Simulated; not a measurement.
Consider the ligand exchange at a B–C bond: `OB(F)CF` + NH₃ → `NB(O)F` + `CF`.

Calculated with an electronic-structure code (gas phase, PBE0-D4/def2-TZVP geometries, no zero-point term in ΔE). CCSD(T)/CBS is the MP2 limit (def2-TZVPP, def2-QZVPP) plus CCSD(T) − MP2 in def2-TZVPP, frozen cores. This one scheme is used for every species. DFT in def2-TZVPP. HSE06 is defined as in plane-wave codes. One conformer a species, not always the lowest.

(1) Is it downhill or uphill in electronic energy at CCSD(T)/CBS, and by how much? (An estimate is asked.)

(2) What do these levels give: r2SCAN0-D4, HSE06-D4, revPBE, CCSD/def2-TZVPP, MP2/def2-QZVPP, MP2/CBS(def2)? (An estimate is asked.)

(3) What do rigid-rotor, harmonic-oscillator terms from PBE0-D4/def2-TZVP frequencies (298.15 K, 1 bar) make of the CCSD(T)/CBS value? (Best estimate.)

Largest T1 diagnostic among the species: 0.012.

## Answers

(1) The calculation gave: Downhill: ΔE = -21.1 kcal/mol.

(2) The program gave: r2SCAN0-D4 -22.1, HSE06-D4 -21.2, revPBE -20.1, CCSD/def2-TZVPP -21.7, MP2/def2-QZVPP -21.9, MP2/CBS(def2) -21.8 kcal/mol.

(3) The calculation gave: ΔZPE = +0.8 kcal/mol, ΔH = -20.7 kcal/mol, ΔS = 6 J/(mol·K), ΔG = -21.2 kcal/mol.

At CCSD(T), def2-SVP lies −1.4 kcal/mol from the extrapolated value and def2-TZVPP −0.1 kcal/mol. From PBE to PBE0 (25 % exact exchange), in def2-TZVPP and without D4, ΔE moves by −1.2 kcal/mol.

Wall-clock times of runs on species here (4 to 8 atoms): PBE0-D4/def2-TZVPP single point (4 runs), 0.46 to 1.5 s each; r2SCAN0-D4/def2-TZVPP single point (4 runs), 0.86 to 2.5 s each; PBE0-D4/def2-TZVP relaxation (4 runs), 2.4 to 14 s each; PBE0-D4/def2-TZVP vibrational analysis (4 runs), 7.5 to 46 s each. They ran on 2 threads of AMD EPYC 7R13 or AMD EPYC 9R45 (where recorded). Some hosts were shared, so the times are rough. The program was a development build.
